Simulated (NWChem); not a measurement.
```csv
,SMILES,formula,geometry optimised at
A,[Bi]([Cl])([OH])[Cl],BiHOCl2,PBE0/def2-SVP
B,[OH2]->[Ag][F],AgH2OF,PBE0/def2-SVP
C,[OH][Cd][SeH],CdH2SeO,PBE0/def2-SVP
D,[CH3][InH][OH],CH5InO,PBE0/def2-SVP
```

### Question
Rank by vertical ionisation energy (ΔSCF), lowest first, as NWChem gives it at B3LYP/def2-SVP; def2 core potentials past Kr. Flexible species stand in one conformer each, which need not be the lowest.

### Answer
C (9.19 eV), B (9.62 eV), D (9.85 eV), A (10.44 eV)
